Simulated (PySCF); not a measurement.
`C[P+](C)(C)[O-]->[Ga]([F])([F])[F]`, C3H9F3GaOP

Geometry:
```tsv
atom	x (Å)	y (Å)	z (Å)
Ga1	0.793	-1.141	-2.276
O2	0.734	-1.020	-0.375
P3	-0.003	0.014	0.460
C4	0.658	1.672	0.141
C5	0.271	-0.436	2.197
C6	-1.776	-0.013	0.084
H7	0.186	2.413	0.780
H8	0.478	1.912	-0.908
H9	1.733	1.653	0.315
H10	1.340	-0.429	2.396
H11	-0.232	0.263	2.858
H12	-0.112	-1.441	2.361
H13	-1.898	0.225	-0.973
H14	-2.151	-1.020	0.260
H15	-2.320	0.703	0.694
F16	2.482	-1.054	-2.642
F17	-0.105	0.298	-2.751
F18	-0.077	-2.600	-2.620
```

Method used: GIAO LDA/def2-SVP magnetisability, rotational g tensor and spin-rotation constants, non-relativistic, gas phase in PySCF 2.14.0. Geometry: GFN2-xTB.

The calculation is non-relativistic, which matters for the atoms heavier than Zn.

Give the nuclear spin-rotation constants along the inertial axes (H = +C I·J) beside the isotropic shieldings.

Rotational constants 1.6876, 0.6442, 0.6290 GHz. A star marks the isotopologue with that one atom substituted, in its own axes.
| atom | isotope | Caa (kHz) | Cbb (kHz) | Ccc (kHz) | mean (kHz) | σ (ppm) |
| --- | --- | --- | --- | --- | --- | --- |
| Ga1 | 69Ga | 2.670 | 0.780 | 0.882 | 1.444 | 1681.2 |
| P3 | 31P | 2.444 | 1.069 | 1.019 | 1.511 | 318.8 |
| H7 | 1H | -0.025 | -0.075 | -0.059 | -0.053 | 30.4 |
| H8 | 1H | -0.087 | -0.067 | -0.022 | -0.059 | 28.5 |
| H9 | 1H | -0.216 | -0.003 | -0.050 | -0.090 | 29.7 |
| H10 | 1H | -0.201 | -0.018 | -0.042 | -0.087 | 29.6 |
| H11 | 1H | 0.003 | -0.084 | -0.061 | -0.047 | 30.3 |
| H12 | 1H | -0.199 | -0.023 | -0.037 | -0.086 | 29.6 |
| H13 | 1H | -0.078 | -0.066 | -0.026 | -0.057 | 28.5 |
| H14 | 1H | -0.216 | -0.006 | -0.046 | -0.089 | 29.6 |
| H15 | 1H | -0.031 | -0.074 | -0.057 | -0.054 | 30.3 |
| F16 | 19F | 1.140 | 0.296 | 0.453 | 0.630 | 363.7 |
| F17 | 19F | 1.211 | 0.479 | 0.232 | 0.641 | 364.8 |
| F18 | 19F | 1.195 | 0.276 | 0.463 | 0.644 | 362.7 |
| O2 | 17O* | -0.290 | -0.055 | -0.067 | -0.137 | 248.3 |
| C4 | 13C* | 0.227 | 0.077 | 0.085 | 0.130 | 174.4 |

For the geometry as given, no vibrational averaging.

Cost: the PySCF run behind this (18 atoms in its input) needed 72 s on one thread of Arm Neoverse N1, with a peak memory of 0.78 GiB. The host was shared with other jobs, which can slow a run.
